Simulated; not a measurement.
Am25+, 70 electrons, occupied as [Xe] 4f14 5d2. Calculated with a radial shooting solver on a logarithmic mesh with Libxc functionals: non-relativistic Kohn-Sham, PBE, spin-polarised, spherical densities, point nucleus; open shells are filled with parallel spins first (spin-orbit coupling, left out, can overturn this in heavy ions); relativity is left out, which matters for an element this heavy.

Normalised radial functions P(r) = r R(r), r in bohr:

```
   r/bohr * 5d up (the largest magnitude, 1.37, reaches the edge; | marks zero)
0.0006069                             *
0.0007903                             *
 0.001029                             *
  0.00134                             *
 0.001745                             *
 0.002272                             *
 0.002958                             *
 0.003883                             *
 0.005056                             *
 0.006584                             *
 0.008573                             *
  0.01116                             *
  0.01454                             |*
  0.01893                             |*
  0.02484                             | *
  0.03235                             |   *
  0.04212                             |     *
  0.05485                             |        *
  0.07142                             |          *
    0.093                             |           *
   0.1211                             |       *
    0.159                           * |
    0.207                 *           |
   0.2695            *                |
   0.3509                    *        |
    0.457                             |         *
    0.595                             |                        *
   0.7748                             |                          *
    1.017                             |               *
    1.324                             |     *
    1.724                             |*
    2.245                             *
```

5d up: eigenvalue -660.34 eV, 2 radial nodes at r = 0.152, 0.401 bohr, <r> = 0.718 bohr, 90 % of the charge inside 1.01 bohr.

Run time: the run behind this took 0.22 s of wall time on one thread (processor not recorded).
